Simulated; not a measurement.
The numbers below are computed, except where a source is named.
Species: Pt LXV. Configuration: [Ne] 3s2 3p2. Code: a radial shooting solver on a logarithmic mesh with Libxc functionals. Model: scalar-relativistic Kohn-Sham, PBE, spin-polarised, spherical densities, finite nucleus; open shells are filled with parallel spins first (spin-orbit coupling, left out, can overturn this in heavy ions); Fermi nuclear charge, rms radius 5.427 fm.

Radial electron density D(r) = 4 pi r^2 rho(r):

r (bohr)   D(r) (e/bohr)   spin D(r)
0.0007122          5.854   -0.000134
0.0008839          8.136   -0.000117
0.001097           11.23  -0.0000200
0.001362           15.37    0.000267
0.00169            20.83    0.000973
0.002097           27.86     0.00257
0.002603           36.69     0.00604
0.003205           46.96      0.0129
0.003977           59.29      0.0274
0.004936           72.69      0.0565
0.006127           86.00       0.113
0.007604           97.42       0.221
0.009437           104.9       0.420
0.01171            106.6       0.768
0.01442            102.6        1.32
0.0179             95.05        2.17
0.02221            89.41        3.32
0.02757            91.91        4.59
0.03421            104.8        5.49
0.04246            121.4        5.29
0.0527             127.4        3.54
0.06489            112.2        1.06
0.08053            79.07      0.0529
0.09995            48.37        3.26
0.124              35.63        9.89
0.154              33.70        14.5
0.1911             26.38        12.5
0.2371             13.05        6.37
0.292              3.841        1.94
0.3624            0.5506       0.291
0.4497           0.03467      0.0195
0.5582         0.0008049    0.000488

D(r) has 2 maxima, at r = 0.0112, 0.0506 bohr, and minima at 0.0235 bohr, inside which lie 1.97 electrons.

The calculation behind this took 0.11 s of wall time on one thread (processor not recorded).
